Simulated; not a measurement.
Computed order of ionisation of moscovium. At each step one electron was removed from each of the four highest sub-shells of the ion before, moves of one valence electron (up to charge 6) and the configuration listed by NIST were tried, and the lowest configuration was kept. Code: a radial shooting solver on a logarithmic mesh with Libxc functionals. Model: Dirac Kohn-Sham, PBE, spin-unpolarised, spherical densities, finite nucleus; Fermi nuclear charge, rms radius of each element as measured or else 0.836 A^(1/3) + 0.57 fm. Sub-shells are occupied by j as written (lower j first in brackets).

| species | lowest configuration found | margin to the next tried (eV) | IE (eV) |
|---|---|---|---|
| Mc | [Rn] 5f14 6d10 7s2 7p(1/2: 2, 3/2: 1) | - | 5.371 |
| Mc+ | [Rn] 5f14 6d10 7s2 7p(1/2: 2, 3/2: 0) | 5.816 | 18.383 |
| Mc2+ | [Rn] 5f14 6d10 7s2 7p(1/2: 1, 3/2: 0) | 10.239 | 27.539 |
| Mc3+ | [Rn] 5f14 6d10 7s2 | 10.777 | 48.552 |
| Mc4+ | [Rn] 5f14 6d10 7s1 | 3.729 | 59.829 |
| Mc5+ | [Rn] 5f14 6d10 | 4.854 | 77.523 |
| Mc6+ | [Rn] 5f14 6d(3/2: 4, 5/2: 5) | 5.681 | 92.632 |
| Mc7+ | [Rn] 5f14 6d(3/2: 4, 5/2: 4) | 5.970 | 108.26 |
| Mc8+ | [Rn] 5f14 6d(3/2: 4, 5/2: 3) | 6.264 | 124.38 |
| Mc9+ | [Rn] 5f14 6d(3/2: 4, 5/2: 2) | 6.564 | 140.93 |
| Mc10+ | [Rn] 5f14 6d(3/2: 4, 5/2: 1) | 6.869 | 157.91 |
| Mc11+ | [Rn] 5f14 6d(3/2: 4, 5/2: 0) | 7.179 | 182.76 |
| Mc12+ | [Rn] 5f14 6d(3/2: 3, 5/2: 0) | 57.220 | 201.15 |
| Mc13+ | [Rn] 5f14 6d(3/2: 2, 5/2: 0) | 58.188 | 219.90 |

Spin polarisation and multiplet splitting are left out, so open shells lie too high by an amount that depends on their filling.

Timing: 15 timed runs behind this took 0.25 to 5.5 s of wall time each (median 0.27 s), on one thread (processor not recorded).
